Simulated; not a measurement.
Reactions of CH₃BrMg (`[CH3][Mg][Br]`).

Computed with an electronic-structure code on PBE0-D4/def2-TZVP structures; ΔE is electronic, products minus reactants. CCSD(T)/CBS is the MP2 limit (def2-TZVPP, def2-QZVPP) plus CCSD(T) − MP2 in def2-TZVPP, frozen cores. This one scheme is used for every species, atoms too. DFT in def2-TZVPP. No spin–orbit coupling; open shells (•) take unrestricted orbitals. Spin–orbit coupling would lower the free atoms: a little for C; clearly for Br. def2 core potentials past Kr. Bonds to Br, Mg, Sn are less sure, by a few kJ/mol each and by 10 to 20 or more in all where they break to atoms, as the def2 sets lack core-valence functions. Scalar relativity is left out up to krypton. Each species was taken in one conformer, which may not be the lowest.

```csv
reaction,PBE-D4 (kJ/mol),HF/CBS(def2) (kJ/mol),CCSD/CBS(def2) (kJ/mol),r2SCAN-D4 (kJ/mol)
`[CH3][Mg][Br]` + CH₃OH → `C[O][Mg][Br]` + CH₄,-120,-146,-134,-135
`[CH3][Mg][Br]` + H₂ → `[MgH][Br]` + CH₄,-34,-64,-35,-37
`[CH3][Mg][Br]` → `[CH3]`• + `[Mg][Br]`•,268,151,284,250
`[CH3][Mg][Br]` + NH₃ → `[NH2][Mg][Br]` + CH₄,-64,-79,-70,-73
`[CH3][Mg][Br]` + `C[O][SnH]([SH])[Cl]` → `C[O][Sn]([CH3])([SH])[Cl]` + `[MgH][Br]`,-9,-15,-9,-10
`[CH3][Mg][Br]` + NH₃ → `[CH3][Mg][NH2]` + HBr,156,183,162,164
`[CH3][Mg][Br]` + HBr → `[Br][Mg][Br]` + CH₄,-209,-250,-221,-225
`[CH3][Mg][Br]` + HCl → `[Cl][Mg][Br]` + CH₄,-201,-238,-212,-217
`[CH3][Mg][Br]` + `[SiH3]N[SiH2]Cl` → `CN([SiH3])[SiH2]Cl` + `[MgH][Br]`,68,66,77,72
`[CH3][Mg][Br]` → Br• + C• + 3 H• + Mg (atom),1848,1410,1835,1859
```

Q: Give the CCSD(T)/CBS values in the same order. (Estimate.)

A: The calculation gave: -131, -30, 293, -69, -10, 159, -218, -208, 77, 1856 kJ/mol.

Largest T1 diagnostic: 0.013, for `C[O][SnH]([SH])[Cl]`.

Wall-clock times of runs on species here (2 to 13 atoms): PBE-D4/def2-TZVPP single point (19 runs), 0.1 to 5.5 s each on 2 to 4 threads, plus one NVIDIA H100 GPU for one of the runs; PBE0-D4/def2-TZVP vibrational analysis (18 runs), 0.15 s to 2.4 min each on 2 to 4 threads. They ran on various AMD EPYC and Arm Neoverse processors (where recorded). Some hosts and some GPUs were shared, so the times are rough. The program was a development build.
